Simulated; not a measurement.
A nudged elastic band was laid between two geometries of CH8GeN2OSi (14 atoms, charge 0, multiplicity 1).

These are results of RKS PBE-D4/def2-SVP, not measurements.

```json
{
  "movable images": "7",
  "climbing image": "yes",
  "spring": "5.0 eV/Å²",
  "optimiser": "quadratic models (default)",
  "start path": "IDPP",
  "force threshold": "0.05 eV/Å",
  "iteration limit": "37",
  "end points": "relaxed"
}
```

Image 0:

```xyz
14
Properties=species:S:1:pos:R:3
N -2.064 -1.179 -1.265
Ge -0.933 -1.354 0.201
N 0.867 -1.442 -0.338
Si 0.947 -0.083 0.760
C 1.169 1.698 0.095
O 0.572 2.621 1.008
H -3.058 -1.201 -1.002
H -1.902 -0.319 -1.804
H -1.471 -2.594 0.974
H 1.496 -2.084 -0.827
H 1.714 -0.212 2.056
H 2.248 1.959 0.038
H 0.771 1.782 -0.947
H -0.370 2.377 1.080
```

Image 8:

```xyz
14
Properties=species:S:1:pos:R:3
N -2.371 -0.751 -0.829
Ge -1.027 -1.234 0.355
N 0.731 -1.514 -0.347
Si 0.988 -0.137 0.686
C 1.266 1.622 -0.014
O 0.752 2.577 0.915
H -2.742 -1.548 -1.363
H -2.081 -0.030 -1.499
H -1.581 -2.453 1.140
H 1.285 -2.218 -0.842
H 1.786 -0.277 1.962
H 2.353 1.830 -0.118
H 0.828 1.715 -1.039
H -0.200 2.387 1.021
```

(1) What changes between the two ends?

(2) Give the energies along the band, and the barrier.

(3) What is the geometry of the highest image?

(4) What are the harmonic wavenumbers there?

The band took 5 iterations and about 5 core-minutes.

## Answers

(1) No bond is made or broken. The height of N1 over the plane of its neighbours goes from 0.37 to -0.36 Å.

(2) The run converged. The highest image is number 4 of 0 to 8, 1.1 kcal/mol above the first end and 1.4 kcal/mol above the last; the last end lies 0.3 kcal/mol below the first. A vibrational analysis at the climbing image gives one clearly imaginary mode, 373i cm⁻¹: a first-order saddle point.

```tsv
image	path coordinate (Å)	energy (kcal/mol)	height of N1 over the plane of its neighbours (Å)
0	0.00	0.0	0.37
1	0.20	0.0	0.36
2	0.39	0.2	0.34
3	0.59	0.6	0.24
4	0.79	1.1	0.03
5	0.95	0.7	-0.14
6	1.11	0.0	-0.28
7	1.27	-0.3	-0.35
8	1.43	-0.3	-0.36
```

(3) 
```xyz
14
Properties=species:S:1:pos:R:3
N -2.202 -0.886 -1.024
Ge -0.973 -1.275 0.272
N 0.819 -1.514 -0.315
Si 0.996 -0.124 0.727
C 1.268 1.639 0.032
O 0.688 2.585 0.933
H -3.032 -1.461 -1.167
H -2.167 -0.047 -1.599
H -1.560 -2.501 1.024
H 1.408 -2.162 -0.845
H 1.772 -0.242 2.021
H 2.353 1.873 -0.020
H 0.878 1.722 -1.013
H -0.260 2.362 1.003
```

(4) 373i, 38, 92, 98, 179, 193, 226, 279, 332, 359, 399, 458, 575, 579, 659, 678, 698, 715, 820, 832, 888, 904, 1023, 1108, 1220, 1332, 1401, 1454, 2049, 2103, 2903, 3005, 3500, 3523, 3647, 3672 cm⁻¹.

Time of the run: 2.5 min on 2 threads of Arm Neoverse V2 (shared host), peak memory 0.21 GiB.
